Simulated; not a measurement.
These are PBE0-D3(BJ)/def2-SVP // PBE-D3(BJ)/def2-SVP values and carry that method's errors. Isolated molecules, 0 K electronic values unless said otherwise.

Reference species: Zn phthalocyanine (neutral, multiplicity 1).

- charge on the central atom (Mulliken) = 0.85 e
- HOMO–LUMO gap = 2.37 eV
- LUMO = -3.00 eV

After one change: the charge on the central atom (Mulliken) rises to 0.87 e; the HOMO–LUMO gap falls to 2.25 eV; the LUMO decreases by 0.90 eV.

**Question.** What was changed between the two runs? The new species is one of these.
(A) hexadecafluoro Zn phthalocyanine
(B) tin(II) phthalocyanine
(C) titanyl phthalocyanine
(D) Pd phthalocyanine

**Answer.** A, hexadecafluoro Zn phthalocyanine
